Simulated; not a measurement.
Xe IV, 51 electrons, occupied as [Kr] 4d10 5s2 5p3. Method: Dirac Kohn-Sham, PBE, spin-unpolarised, spherical densities, finite nucleus; open shells fill j = l - 1/2 first; Fermi nuclear charge, rms radius 4.7859 fm; computed with a radial shooting solver on a logarithmic mesh with Libxc functionals.

Radial electron density D(r) = 4 pi r^2 rho(r):

r (bohr),D(r) (e/bohr)
0.001662,5.015
0.002217,8.020
0.002981,12.72
0.003976,19.40
0.005345,28.84
0.00713,40.41
0.009585,53.54
0.01278,64.84
0.01705,71.03
0.02293,69.69
0.03058,63.93
0.04111,63.17
0.05483,74.59
0.07372,89.40
0.09832,86.71
0.1322,69.21
0.1763,67.47
0.2352,77.03
0.3162,58.83
0.4217,29.87
0.5669,27.41
0.7562,28.30
1.017,15.84
1.356,7.141
1.823,4.117
2.431,1.817
3.243,0.3840
4.36,0.02892
5.815,0.0006559

D(r) has 4 maxima, at r = 0.0188, 0.0825, 0.237, 0.671 bohr, and minima at 0.0365, 0.155, 0.495 bohr, inside which lie 2.02, 11.18, 29.02 electrons.

Run time: the run behind this took 0.11 s on one thread (processor not recorded).
